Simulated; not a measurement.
`[CH3][AlH-]([CH3])[PH3+]`. Total charge 0; spin multiplicity 1.

```csv
atom,x (Å),y (Å),z (Å)
C1,-1.101,1.489,0.790
Al2,0.385,0.195,0.689
C3,1.857,0.507,-0.588
P4,-0.804,-1.736,-0.488
H5,-1.966,1.103,1.337
H6,-0.771,2.390,1.322
H7,-1.445,1.816,-0.196
H8,0.698,-0.692,1.993
H9,2.515,1.297,-0.208
H10,2.485,-0.376,-0.739
H11,1.503,0.839,-1.569
H12,-0.075,-2.923,-0.712
H13,-1.359,-1.601,-1.779
H14,-1.924,-2.308,0.148
```

List the harmonic frequencies (cm⁻¹, unscaled) at PBE0-D4/def2-TZVP. (Estimate.)

The calculation gave: 77, 94, 99, 112, 120, 160, 227, 299, 334, 506, 532, 571, 594, 657, 711, 730, 753, 991, 1119, 1120, 1212, 1214, 1442, 1445, 1449, 1452, 1830, 2461, 2479, 2485, 3027, 3027, 3100, 3100, 3113, 3113.

Is this a minimum?

Yes, all 36 modes are real.

Give the ideal-gas thermochemistry at 298.15 K and 1 bar (rigid rotor, harmonic oscillator; point group Cs, symmetry number 1).

Zero-point energy 273.7 kJ/mol; H(298) − E = 301.8 kJ/mol; entropy 397.0 J/(mol·K), of which translation 165.3, rotation 113.9, vibration 117.9; G(298) − E = 183.5 kJ/mol. Modes under 100 cm⁻¹ are hindered rotations or soft bends, so the harmonic entropy is rough.

Wall-clock times of runs on this molecule (14 atoms): PBE0-D4/def2-TZVP relaxation, 77 s; PBE0-D4/def2-TZVP vibrational analysis, 3 min. They ran on 4 threads of Arm Neoverse V1. The hosts were shared, so the times are rough. The program was a development build.
